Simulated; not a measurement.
The same ligand exchange along the group Mg, Zn, Cd.

Calculated with an electronic-structure code (gas phase, PBE0-D4/def2-TZVP geometries, no zero-point term in ΔE). CCSD(T)/CBS adds triple-zeta CCSD(T) − MP2 to the extrapolated MP2 energy (def2 sets, frozen cores). Functionals use def2-TZVPP. def2 core potentials past Kr. For Br, Cd, Mg outer-core shells are correlated without core-valence functions, which leaves a few kJ/mol of doubt a bond. Scalar relativity is left out up to krypton. Each species was taken in one conformer, which may not be the lowest.

```json
{"reaction": "`[NH2][Mg][O][SiH3]` + HBr → `[NH2][Mg][Br]` + `O[SiH3]`", "MP2/CBS(def2) (kJ/mol)": "-52", "LDA (SPW92) (kJ/mol)": "-56", "revPBE-D4 (kJ/mol)": "-55", "B97M-V (kJ/mol)": "-53", "CCSD(T)/CBS(def2) (kJ/mol)": "-51"}
{"reaction": "`[NH2][Zn][O][SiH3]` + HBr → `[NH2][Zn][Br]` + `O[SiH3]`", "MP2/CBS(def2) (kJ/mol)": "-88", "LDA (SPW92) (kJ/mol)": "-82", "revPBE-D4 (kJ/mol)": "-84", "B97M-V (kJ/mol)": "-81", "CCSD(T)/CBS(def2) (kJ/mol)": "-88"}
{"reaction": "`[NH2][Cd][O][SiH3]` + HBr → `[NH2][Cd][Br]` + `O[SiH3]`", "MP2/CBS(def2) (kJ/mol)": "-118", "LDA (SPW92) (kJ/mol)": "-111", "revPBE-D4 (kJ/mol)": "-109", "B97M-V (kJ/mol)": "-109", "CCSD(T)/CBS(def2) (kJ/mol)": "-116"}
```

Largest T1 diagnostic: 0.015, for `[NH2][Zn][O][SiH3]`.

Wall-clock times of runs on species here (2 to 9 atoms): revPBE-D4/def2-TZVPP single point (8 runs), 0.59 to 2.5 s each; PBE0-D4/def2-TZVP vibrational analysis (8 runs), 3.5 s to 2.3 min each. They ran on 2 to 4 threads of various AMD EPYC, Arm Neoverse and Intel Xeon processors (where recorded). Some hosts were shared, so the times are rough. The program was a development build.
